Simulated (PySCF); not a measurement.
**Frontier orbitals and the lowest excitations**

Species: C₇H₁₃NSi.
Z-matrix (Å and degrees, PBE0-D3(BJ)/def2-SVP geometry), rows numbered from 1:
```
C 
C   1  1.3425
Si  2  1.8806  1  117.51
N   3  1.7470  2  107.11  1    11.07
C   4  1.2630  3  132.44  2   144.01
C   5  1.4984  4  128.65  3     0.23
C   2  1.4849  1  121.26  3  -177.82
C   7  1.5087  2  121.91  1   155.42
C   8  1.4920  7   60.49  2   110.21
H   1  1.0972  2  121.25  3   177.94
H   1  1.0935  2  121.14  3    -1.91
H   3  1.5043  2  110.13  1   136.61
H   3  1.4964  2  111.13  1  -105.35
H   5  1.1111  4  117.64  3   179.43
H   6  1.1020  5  110.21  4  -128.67
H   6  1.0986  5  112.53  4    -6.26
H   6  1.1032  5  109.31  4   114.83
H   7  1.0959  2  113.64  1    10.00
H   8  1.0947  7  118.03  9  -108.19
H   8  1.0930  7  117.76  9   109.36
H   9  1.0931  7  117.23  8  -109.24
H   9  1.0932  7  117.81  8   108.32
```

Computed with TDDFT PBE0/def2-SVPD, vertical, gas phase, core orbitals frozen in the response in PySCF 2.14.0, density-fitted response routines.

Kohn–Sham orbitals with the atoms that hold most of them (Löwdin shares over 4%, at most four atoms; ? is withheld):

```
orbital  ε (eV)                            atoms
 HOMO-3   -8.56    C8 28%, C9 22%, C7 13%, C2 6%
 HOMO-2   -8.34   C2 20%, Si3 16%, C7 10%, N4 8%
 HOMO-1   -6.88                                ?
   HOMO   -6.82    N4 42%, C5 10%, C1 9%, Si3 7%
   LUMO   -0.64                                ?
 LUMO+1   -0.02   C1 32%, C2 29%, Si3 9%, H10 5%
 LUMO+2    0.63  C6 21%, Si3 20%, C5 12%, H17 7%
```

(1) Give the leading atoms of the LUMO.

(2) Give the leading atoms of the HOMO-1.

(3) How does S1 compare with the orbital gap of 6.18 eV?

(4) One configuration dominates each of S1, S2 and S3. Which, and how do the shares of the two leading atoms of either orbital change from the occupied to the empty one?

Answers

(1) C5 (bonded to C, N and H) 37%; N4 (bonded to C and Si) 31%; Si3 (bonded to C, N and 2 H) 8%; C6 (bonded to C and 3 H) 7%. By element: carbon 44% or more, nitrogen 31%, silicon 8%.

(2) C1 (bonded to C and 2 H) 23%; C2 (bonded to 2 C and Si) 19%; N4 (bonded to C and Si) 13%; C7 (bonded to 3 C and H) 9%. By element: carbon 51% or more, nitrogen 13%.

(3) S1 is at 4.17 eV (f = 0.0002), 2.01 eV below the gap, made of HOMO→LUMO (77%), HOMO-1→LUMO (21%). Without the coupling terms of the response equations the lowest excitation would equal the gap.

(4) 
- S1 (4.17 eV, f 0.0002), HOMO→LUMO (77%): N4 42% → 31%, C5 10% → 37%
- S2 (5.32 eV, f 0.0097), HOMO-1→LUMO (77%): C1 23% → at most 8%, C2 19% → at most 8%, C5 at most 9% → 37%, N4 13% → 31%
- S3 (5.70 eV, f 0.0030), HOMO→LUMO+1 (78%): N4 42% → at most 6%, C5 10% → at most 6%, C1 9% → 32%, C2 at most 7% → 29%

Löwdin shares depend on the basis, the more so with diffuse functions.

The run took 3.5 min wall on Arm Neoverse V2, one thread, on a shared host, and the process peaked at 1.3 GiB of memory.

One conformer stands for the species.
